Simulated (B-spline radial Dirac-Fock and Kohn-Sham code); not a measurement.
**Elastic scattering of 75.4 keV electrons by the free actinium atom**

Level of theory: relativistic (Dirac) partial waves in the static field of the Dirac-Fock atom with Furness-McCarthy exchange, without polarisation or absorption potentials; a radial atomic solver.

The run's input, task.json:

```json
{"items": [{
  "Z": 89,
  "q": 0,
  "cfg": [[1, 0, 2], [2, 0, 2], [2, 1, 6], [3, 0, 2], [3, 1, 6], [3, 2, 10], [4, 0, 2], [4, 1, 6], [4, 2, 10], [4, 3, 14], [5, 0, 2], [5, 1, 6], [5, 2, 10], [6, 0, 2], [6, 1, 6], [6, 2, 1], [7, 0, 2]],
  "A": 227,
  "rrms": 5.6697,
  "do": "elastic",
  "energies": [[75400.0, 0]],
  "theta": [0, 0.5, 1, 2, 4, 8, 12, 16, 24, 32, 45, 60, 75, 90, 105, 120, 135, 150, 165, 180]
}]}
```

Command: `python xray2_run.py task.json out`

```tsv
θ (°)	dσ/dΩ (a₀²/sr)	Sherman function
0	1660	0.000
0.5	761	0.000
1	254	0.000
2	54.9	0.000
4	8.09	0.000
8	0.949	0.000
12	0.257	0.000
16	0.0998	0.001
24	0.0243	0.012
32	0.00898	0.033
45	0.00289	0.059
60	0.00123	0.010
75	0.000697	-0.125
90	0.000465	-0.287
105	0.000348	-0.413
120	0.000283	-0.462
135	0.000246	-0.428
150	0.000226	-0.323
165	0.000216	-0.173
180	0.000213	0.000
```

The total elastic cross section is 1.34 a₀², the first transport cross section 0.00977 a₀² and the second, weighted with (3/2) sin²θ, 0.0203 a₀². The mean deflection is ⟨1 − cos θ⟩ = 0.00731, and 0.14 % of the collisions scatter beyond 90°.

Phase shifts modulo π (rad) for κ = −1 to −5: -1.381, 0.425, -0.257, -0.699, -1.017.

Values without a named source are computed, but for edge energies of neutral atoms, which are taken from tables.
